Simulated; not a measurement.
Basis-set extrapolation for CH₇AlOSSi (`C[S][Al]([OH])[SiH3]`) (PBE0-D4/def2-TZVP geometry, frozen core, the Gaussian-basis code of the program). Multiplicity 1, RHF reference.

|  | def2-TZVPP | def2-QZVPP |
| --- | --- | --- |
| HF | -1045.367961 | -1045.400741 |
| MP2 correlation | -0.797061 | -0.859574 |
| CCSD(T) correlation | -0.889903 | not run |

Energies in hartree. Use E(X) = E(∞) + A·exp(−7.88·√X) for Hartree–Fock and E(X) = E(∞) + B·X^(−2.97) for correlation, with X = 3 and 4, and add CCSD(T) minus MP2 of the smaller set to the MP2 limit.

What is the CCSD(T) energy at the basis-set limit?

HF limit: -1045.400741 + (-0.032780) × 0.13774 = -1045.40526. MP2 limit: -0.859574 + (-0.062513) × 0.74074 = -0.90588. Higher-order term: -0.889903 − (-0.797061) = -0.09284. Total: -1046.40398 hartree, 91.7 kcal/mol below CCSD(T)/def2-TZVPP.

Wall times of runs on this molecule (12 atoms): PBE0-D4/def2-TZVPP single point, 3.9 s; CCSD(T)/def2-TZVPP single point, 3.1 min. They ran on 4 threads of Arm Neoverse V2. The hosts were shared with other jobs. The program was a development build.
